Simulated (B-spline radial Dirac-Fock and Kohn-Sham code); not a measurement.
# Binding energies of Am in different valence configurations

Calculated with a B-spline atomic structure program, using Dirac-Fock energy differences between relaxed states, corrected for Breit and QED terms. Correlation and solid-state effects are left out.

Reference: the tabulated ground configuration [Rn] 5f7 7s2, with 1s 124972.9 eV, 3p1/2 5752.5 eV, 3p3/2 4712.0 eV, 4p1/2 1452.5 eV, 4d5/2 840.6 eV, 5d5/2 116.6 eV, Kα1 106460.0 eV, Kβ1 120261.0 eV, Lα1 14615.3 eV, Lβ2 17672.4 eV.

Shifts from the reference in eV.

```
   configuration  average energy      1s   3p1/2   3p3/2   4p1/2   4d5/2  5d5/2    Kα1    Kβ1    Lα1    Lβ2
[Rn] 5f7 6d1 7s1           +2.25   -1.13   -1.17   -1.16   -1.16   -1.15  -1.20  +0.05  +0.03  -0.02  -0.04
    [Rn] 5f8 7s1           +5.07   -5.71   -6.33   -6.35   -6.35   -6.32  -5.69  +0.34  +0.65  +0.27  +0.27
        [Rn] 5f9          +12.58   -9.29  -10.37  -10.42  -10.43  -10.40  -9.45  +0.60  +1.13  +0.47  +0.50
    [Rn] 5f7 6d2           +4.96   -1.87   -1.96   -1.95   -1.94   -1.92  -2.03  +0.12  +0.08  -0.04  -0.06
[Rn] 5f6 7s2 7p1           +1.17   +7.99   +8.75   +8.78   +8.74   +8.70  +7.77  -0.43  -0.79  -0.32  -0.28
[Rn] 5f5 6d2 7s2           +3.91  +10.37  +11.87  +11.93  +11.86  +11.79  +9.70  -0.73  -1.57  -0.75  -0.69
[Rn] 5f6 6d1 7s2           +0.39   +5.07   +5.77   +5.80   +5.78   +5.75  +4.81  -0.35  -0.74  -0.35  -0.33
[Rn] 5f7 7s1 7p1           +1.98   +1.43   +1.43   +1.44   +1.44   +1.44  +1.43  -0.01  -0.01   0.00   0.00
```
